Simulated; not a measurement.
The numbers below are computed, except where a source is named.
All-electron atom: the krypton ion Kr0.25+ in [Ar] 3d10 4s2 4p(up 3, down 2.75) (fractional occupations, a model configuration).

Code: a radial shooting solver on a logarithmic mesh with Libxc functionals. Model: scalar-relativistic Kohn-Sham, PBE, spin-polarised, spherical densities, finite nucleus; Fermi nuclear charge, rms radius 4.1884 fm.

Energy parts (Ry):
total: -5580.29152
kinetic: 5707.86042
electron-nucleus: -13452.38958
Hartree: 2357.01257
exchange-correlation: -192.77493

Orbitals (lengths in bohr, moments of r in powers of bohr; r(max) is where P^2 peaks):
orbital,occ.,eigenvalue (Ry),<r>,r(max),<r^4>
1s up,1,-1040.829,0.04149,0.02708,0.00001386
1s down,1,-1040.828,0.04149,0.02708,0.00001386
2s up,1,-137.2415,0.1835,0.1542,0.002724
2s down,1,-137.2408,0.1835,0.1542,0.002724
2p up,3,-121.3680,0.1601,0.1234,0.001970
2p down,3,-121.3667,0.1601,0.1234,0.001970
3s up,1,-19.60790,0.5303,0.4670,0.1654
3s down,1,-19.60627,0.5303,0.4670,0.1653
3p up,3,-14.55317,0.5406,0.4632,0.1969
3p down,3,-14.55135,0.5405,0.4632,0.1968
3d up,5,-6.18986,0.5558,0.4113,0.3094
3d down,5,-6.18764,0.5557,0.4113,0.3088
4s up,1,-1.89291,1.564,1.338,12.62
4s down,1,-1.87787,1.564,1.337,12.66
4p up,3,-0.86699,1.911,1.544,32.64
4p down,2.75,-0.85263,1.915,1.545,33.12

The highest occupied level is 4p down at -11.601 eV. Summed over all electrons, <r^2> = 37.04 bohr^2, which gives a Langevin (diamagnetic) susceptibility term of -29.3 x 10^-6 cm^3/mol. Spin moment in Bohr magnetons: 0.25.

Timing: the calculation behind this took 0.22 s on one thread (processor not recorded).
